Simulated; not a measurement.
Task: Predict a relaxed structure of Me2Te2 (C₂H₆Te₂), charge 0, singlet, at r2SCAN-D4/def2-SVP.

Result: 
Cartesian coordinates in Å:
```
C 2.097 0.693 -0.458
Te 0.596 1.675 0.779
Te -0.638 -0.530 1.755
C -2.093 -0.828 0.160
H 2.730 1.492 -0.874
H 1.609 0.141 -1.271
H 2.699 0.023 0.168
H -2.705 -1.694 0.453
H -2.722 0.066 0.071
H -1.573 -1.038 -0.783
```
Point group C2 (tolerance 0.1 Å). This is one stationary point.

In the def2 sets Te takes a core potential; there is no spin–orbit coupling.

Run time: the r2SCAN-D4/def2-SVP relaxation behind this (10 atoms in its input) needed 8 s of wall time on 4 threads of Arm Neoverse V2. The host was shared, so the time is rough. The program was a development build.
